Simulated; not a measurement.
Compare A (`C=C1N[SiH]1I`) with its isomer B (`I[SiH2]C1=NC1`).

Program: an electronic-structure code. Geometries: PBE0-D4/def2-TZVP. ΔE: electronic, gas phase. CCSD(T)/CBS is the MP2 limit (def2-TZVPP, def2-QZVPP) plus CCSD(T) − MP2 in def2-TZVPP, frozen cores. Functionals use def2-TZVPP. B3LYP here is the variant with VWN-RPA as its local correlation; programs differ in this. Elements past krypton have def2 core potentials. For I outer-core shells are correlated without core-valence functions, which leaves a few kJ/mol of doubt a bond. Each species was taken in one conformer, which may not be the lowest.

A:

```xyz
9

C     0.3191    0.8312    1.5062
C     0.1832    0.2917    0.3047
N    -0.5225    0.5805   -0.8773
Si    0.2557   -0.9213   -1.0303
I    -0.9817   -2.9956   -0.8958
H    -0.1945    1.7468    1.7823
H     0.9553    0.3626    2.2442
H    -1.3302    1.1724   -0.9882
H     1.3157   -1.0683   -2.0458
```

B:

Z-matrix (Å, degrees):
```
Si
C 1 1.852
I 1 2.432 2 106.8
H 1 1.479 2 110.3 3 119.2
H 1 1.479 2 109.0 3 -117.3
C 2 1.459 1 152.4 3 58.6
N 2 1.256 1 140.7 3 -117.3
H 6 1.086 2 120.1 1 -76.3
H 6 1.086 2 120.1 1 81.7
```

Question: Which isomer does CCSD(T)/CBS put lower? Give the gap. (Best estimate.)

Answer: the program gave: A, by 57.7 kJ/mol.

Question: Give E(B) − E(A) in kJ/mol with HF/def2-TZVPP, B3LYP, CCSD/def2-TZVPP, PBE-D4, r2SCAN-D4, CCSD(T)/def2-TZVPP, B3LYP-D4. (Estimate.)

Answer: the program gave: HF/def2-TZVPP 43.0, B3LYP 64.1, CCSD/def2-TZVPP 49.3, PBE-D4 68.9, r2SCAN-D4 71.0, CCSD(T)/def2-TZVPP 50.1, B3LYP-D4 65.8. None reverses the order clearly.

Largest T1 diagnostic: 0.012.

In def2-TZVPP, CCSD(T) changes the Hartree–Fock value by +7.1 kJ/mol (the triples alone add +0.9 kJ/mol) and MP2 changes it by +10.6 kJ/mol.

Wall times of runs on species here (9 atoms): PBE-D4/def2-TZVPP single point (2 runs), 1.8 to 3 s each; PBE0-D4/def2-TZVPP single point (2 runs), 2.5 to 3.7 s each; B3LYP-D4/def2-TZVPP single point (2 runs), 3.6 to 5.5 s each; MP2/def2-QZVPP single point (2 runs), 15 to 24 s each; PBE0-D4/def2-TZVP relaxation (2 runs), 36 to 42 s each; CCSD(T)/def2-TZVPP single point (2 runs), 2 to 3.7 min each. They ran on 4 threads of Arm Neoverse V1 or Intel Xeon Platinum 8488C. The hosts were shared, so the times are rough. The program was a development build.
